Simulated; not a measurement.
A set of 12 reactions (isomerisation), with CCSD(T)/CBS values in kJ/mol:

| reaction | ΔE |
| --- | --- |
| `COC(C)=N` → `CC(N)C=O` | 8.8 |
| `C=C=C1CC1` → `C#CC1CC1` | -37.4 |
| `C=[C](N)[SnH2][F]` → `C=C(F)[NH][SnH3]` | 99.8 |
| `CBC(Cl)Br` → `CCB(Cl)Br` | -241.2 |
| `[SiH3][SiH]1CC1` → `C=C[SiH2][SiH3]` | -25.4 |
| `[SiH3][SiH]1CC1` → `[SiH3]/C=C/[SiH3]` | -22.8 |
| `F[SiH]1C=C[SiH2]1` → `FC1=C[SiH2][SiH2]1` | 196.6 |
| `[CH2]B(C)N`• → `B[N]CC`• | 159.6 |
| `N[CH](O)[GeH3]` → `[NH2][GeH2][CH2]O` | -77.1 |
| `CC(N)([SiH3])S` → `NCC([SiH3])S` | 3.1 |
| `CB([SiH3])Cl` → `BC([SiH3])Cl` | 148.7 |
| `CN[SiH2]F` → `NC(F)[SiH3]` | 274.2 |

Program: an electronic-structure code. Geometries: PBE0-D4/def2-TZVP. ΔE: electronic, gas phase. CCSD(T)/CBS is the MP2 limit (def2-TZVPP, def2-QZVPP) plus CCSD(T) − MP2 in def2-TZVPP, frozen cores. This one scheme is used for every species. DFT in def2-TZVPP. B3LYP here is the variant with VWN-RPA as its local correlation; programs differ in this. Open shells (•) are unrestricted, without spin–orbit coupling. Elements past krypton have def2 core potentials. For Br, Ge, Sn outer-core shells are correlated without core-valence functions, which leaves a few kJ/mol of doubt a bond. Scalar relativity is left out up to krypton. One conformer a species, not always the lowest. Close contacts that the SMILES don't draw, and that count in the energies: Br···B 2.46 Å in `CBC(Cl)Br`.

Task: Give the mean, mean absolute and largest difference (level minus CCSD(T)/CBS, kJ/mol) for: r2SCAN-D4, PBE0-D4, ωB97X-V, B2PLYP, PBE0, B3LYP, HF/def2-TZVPP, SCS-MP2/def2-TZVPP, CCSD(T)/def2-TZVPP, HF/def2-QZVPP, MP2/def2-QZVPP, SCS-MP2/def2-QZVPP, HF/CBS(def2), MP2/CBS(def2). (Estimate.)

Result: the program gave:
```tsv
level	mean	mean absolute	largest
r2SCAN-D4	2.6	11.6	24.2
PBE0-D4	1.7	12.3	26.8
ωB97X-V	-2.1	7.8	-15.2
B2PLYP	-1.4	4.0	-9.3
PBE0	1.6	12.6	26.7
B3LYP	-1.9	9.1	22.3
HF/def2-TZVPP	-9.4	13.0	-39.6
SCS-MP2/def2-TZVPP	-1.8	4.7	-11.3
CCSD(T)/def2-TZVPP	-2.2	2.6	-12.0
HF/def2-QZVPP	-8.8	13.3	-40.3
MP2/def2-QZVPP	3.0	7.4	19.4
SCS-MP2/def2-QZVPP	-0.4	5.0	11.5
HF/CBS(def2)	-8.7	13.4	-40.4
MP2/CBS(def2)	3.7	8.2	21.2
```

The largest T1 diagnostic in the set is 0.021, for `B[N]CC`• (customary mark 0.045).

CCSD(T)/CBS is a level of theory with its own doubt, and the functionals carry their triple-zeta basis error, so these figures describe this set and don't rank the functionals.

Wall-clock times of runs on species here (10 to 14 atoms): PBE0-D4/def2-TZVPP single point (23 runs), 1.1 to 7.5 s each on 2 to 4 threads; wB97X-V/def2-TZVPP single point (23 runs), 2.8 to 19 s each on 2 to 4 threads; CCSD(T)/def2-QZVPP single point, 1.9 min on one NVIDIA H100 GPU, with 2 threads; PBE0-D4/def2-TZVP vibrational analysis (13 runs), 58 s to 7.9 min each on 2 to 4 threads, plus one NVIDIA H100 GPU for one of the runs. They ran on various AMD EPYC, Arm Neoverse and Intel Xeon processors (where recorded). Some hosts and some GPUs were shared, so the times are rough. The program was a development build.
